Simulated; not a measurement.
Results of a calculation; reference values are marked as such.
Species: Am XIII. Configuration: [Hg] 5f1 6p2 (the NIST ground configuration).

Code: a radial shooting solver on a logarithmic mesh with Libxc functionals. Model: Dirac Kohn-Sham, LB94 model potential, spin-unpolarised, spherical densities, finite nucleus; open shells fill j = l - 1/2 first; Fermi nuclear charge, rms radius 5.9048 fm.

Energy parts (eV):
part                   energy
kinetic            1034794.69
electron-nucleus  -2141122.35
Hartree             291112.99
(The LB94 potential has no energy functional, so no total or exchange-correlation energy is given.)

Orbitals (lengths in bohr, moments of r in powers of bohr):
\begin{tabular}{lrrrr}
orbital & occ. & eigenvalue (eV) & <r> & small-component weight \\ \hline
1s1/2 & 2 & -125665.5 & 0.01300 & 1.37e-01 \\
2s1/2 & 2 & -23955.30 & 0.05371 & 3.26e-02 \\
2p1/2 & 2 & -23179.47 & 0.04322 & 3.29e-02 \\
2p3/2 & 4 & -18653.34 & 0.05388 & 2.74e-02 \\
3s1/2 & 2 & -6277.442 & 0.1400 & 1.12e-02 \\
3p1/2 & 2 & -5913.137 & 0.1311 & 1.12e-02 \\
3p3/2 & 4 & -4862.343 & 0.1502 & 9.63e-03 \\
3d3/2 & 4 & -4275.007 & 0.1293 & 9.53e-03 \\
3d5/2 & 6 & -4065.510 & 0.1349 & 9.13e-03 \\
4s1/2 & 2 & -1786.994 & 0.3038 & 4.12e-03 \\
4p1/2 & 2 & -1619.604 & 0.3012 & 4.03e-03 \\
4p3/2 & 4 & -1342.346 & 0.3384 & 3.40e-03 \\
4d3/2 & 4 & -1072.605 & 0.3336 & 3.21e-03 \\
4d5/2 & 6 & -1021.997 & 0.3445 & 3.06e-03 \\
4f5/2 & 6 & -667.7575 & 0.3297 & 2.73e-03 \\
4f7/2 & 8 & -654.0746 & 0.3350 & 2.67e-03 \\
5s1/2 & 2 & -562.6530 & 0.6203 & 1.41e-03 \\
5p1/2 & 2 & -495.0955 & 0.6405 & 1.32e-03 \\
5p3/2 & 4 & -423.8348 & 0.7166 & 1.10e-03 \\
5d3/2 & 4 & -322.6646 & 0.7808 & 9.16e-04 \\
5d5/2 & 6 & -311.5766 & 0.8045 & 8.69e-04 \\
6s1/2 & 2 & -235.6082 & 1.219 & 4.70e-04 \\
6p1/2 & 2 & -210.9078 & 1.291 & 4.27e-04 \\
5f5/2 & 1 & -197.4638 & 0.9797 & 5.78e-04 \\
5f7/2 & 0 & -195.4410 & 0.9922 & 5.65e-04 \\
6p3/2 & 0 & -191.5374 & 1.416 & 3.69e-04 \\
\end{tabular}

The highest occupied level is 5f5/2 at -197.46 eV. Summed over all electrons, <r^2> = 23.80 bohr^2, which gives a Langevin (diamagnetic) susceptibility term of -18.9 x 10^-6 cm^3/mol. The density falls to 0.001 e/bohr^3 at r = 2.47 bohr. For comparison, the ionisation energy in NIST's Atomic Spectra Database is 206 eV (theoretical). In exact Kohn-Sham theory the highest level is minus the ionisation energy; the functional's error, spin-orbit coupling or QED terms that a run lacks, the filling of open shells and the uncertainty of a tabulated value can all part the two. The electron density at the nucleus is 7.895e+06 e/bohr^3.

Beside tabulated values, note that spin-unpolarised runs miss the spin-polarisation part of the exchange energy of open shells.

The calculation behind this needed 0.13 s (wall time) on one thread (processor not recorded).
